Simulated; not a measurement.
All-electron atom: Mo2+ in [Kr] 4d4. Method: Dirac Kohn-Sham, BLYP, spin-unpolarised, spherical densities, point nucleus; open shells fill j = l - 1/2 first; computed with a radial shooting solver on a logarithmic mesh with Libxc functionals.

Normalised radial functions P(r) = r R(r) (large component), r in bohr:

r	3d3/2	4p3/2
0.005749	0.0004	0.0100
0.007607	0.0008	0.0168
0.01015	0.0018	0.0281
0.01342	0.0039	0.0456
0.0179	0.0085	0.0732
0.02388	0.0182	0.1139
0.0316	0.0372	0.1677
0.04214	0.0758	0.2352
0.05576	0.1458	0.3012
0.07437	0.2717	0.3424
0.09919	0.4745	0.3137
0.1312	0.7542	0.1768
0.175	1.0987	-0.0813
0.2316	1.4066	-0.3698
0.3089	1.5662	-0.5348
0.412	1.4606	-0.3904
0.5451	1.1172	0.0645
0.7271	0.6627	0.6395
0.962	0.2981	0.9885
1.283	0.0899	0.9493
1.698	0.0177	0.6359
2.264	0.0018	0.2930
3.02	0.0001	0.0887
3.996	0.0000	0.0168
5.33	0.0000	0.0015
7.052	0.0000	0.0001
9.405	0.0000	0.0000

3d3/2: eigenvalue -241.23 eV, 0 radial nodes, <r> = 0.413 bohr, 90 % of the charge inside 0.661 bohr. 4p3/2: eigenvalue -55.683 eV, 2 radial nodes at r = 0.162, 0.528 bohr, <r> = 1.24 bohr, 90 % of the charge inside 1.83 bohr.

Time and hardware: the calculation behind this took 0.11 s of wall time on one thread (processor not recorded).
